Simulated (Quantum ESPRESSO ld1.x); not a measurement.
Results of a calculation; reference values are marked as such.
Task: Cf+, configuration [Rn] 5f10 7s1 (the NIST ground configuration). Code: ld1.x of Quantum ESPRESSO 7.5. Model: Dirac Kohn-Sham, rPW86 exchange with PBE correlation, spin-unpolarised, spherical densities, point nucleus; open shells fill j = l - 1/2 first.

Spin-orbit splittings of the eigenvalues, e(l+1/2) - e(l-1/2), with zeta = 2 splitting/(2l+1) and mean radii in bohr:

shell  occ.  splitting (eV)  zeta (eV)  <r> j=l-1/2  <r> j=l+1/2
2p        6            5276       3517      0.04098      0.05208
3p        6            1236      824.0       0.1249       0.1448
3d       10           240.5      96.20       0.1244       0.1301
4p        6           332.1      221.4       0.2858       0.3238
4d       10               ?          ?       0.3182       0.3292
4f       14           16.30      4.657       0.3132       0.3185
5p        6           83.77      55.85       0.6097       0.6898
5d       10           12.43      4.974       0.7585       0.7861
5f       10           1.604     0.4582        1.179        1.230
6p        6           12.73      8.490        1.465        1.745
6d        0          0.5699     0.2280        2.932        3.125
7p        0           1.111     0.7404        4.413        5.110

Estimate the 4d splitting.

Result: 59.49 eV (zeta = 23.79 eV).

Time and hardware: the calculation behind this needed 1.1 s (wall time) on one thread (processor not recorded).
